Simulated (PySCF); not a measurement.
Al(Me)(OH)2(SH2) (CH7AlO2S), SMILES S.[OH][Al]([OH])[CH3] (of its parts, which are bonded in the computed structure), neutral, multiplicity 1. Atoms are numbered in the order given.

```xyz
12

Al     0.5437     0.4335     0.0812
C      1.7326     0.0118    -1.4029
H      1.9704    -1.0657    -1.4225
H      2.6953     0.5468    -1.3225
H      1.3018     0.2692    -2.3855
O      0.7400    -0.3883     1.6031
H      0.7791     0.1065     2.4272
O     -0.2999     1.9304     0.2476
H     -0.2784     2.6376    -0.4020
S     -1.5071    -1.1803    -0.3364
H     -1.0298    -1.4559     0.9104
H     -2.3101    -0.1970     0.1322
```
Charge 0, spin multiplicity 1.

The structure is a stationary point at r2SCAN-D4/def2-SVP. The structure was generated by enumeration; whether it is a known compound was not checked. One conformer was computed; it need not be the lowest.

The numbers are results of PBE/pcSseg-1 (PySCF), not measurements.

GIAO shieldings, no solvent; atoms listed in one row are averaged. δ = σ(ref) − σ: ¹³C against TMS (σ = 182.0 ppm); ¹H against TMS (σ = 31.49 ppm); ¹⁷O against H2O (σ = 334.3 ppm); ³³S against H2S (σ = 706.5 ppm), references at their B3LYP-D3(BJ)/def2-TZVP geometries, non-relativistic.

```json
[
 {"nucleus": "¹³C", "atoms": "C2", "count": "1", "δ (ppm)": "-11.0"},
 {"nucleus": "¹H", "atoms": "H11", "count": "1", "δ (ppm)": "5.01"},
 {"nucleus": "¹H", "atoms": "H12", "count": "1", "δ (ppm)": "2.46"},
 {"nucleus": "¹H", "atoms": "H7, H9", "count": "2", "δ (ppm)": "1.61"},
 {"nucleus": "¹H", "atoms": "H3, H4, H5", "count": "3", "δ (ppm)": "-0.32"},
 {"nucleus": "¹⁷O", "atoms": "O6", "count": "1", "δ (ppm)": "58.2"},
 {"nucleus": "¹⁷O", "atoms": "O8", "count": "1", "δ (ppm)": "55.0"},
 {"nucleus": "³³S", "atoms": "S10", "count": "1", "δ (ppm)": "77.8"}
]
```
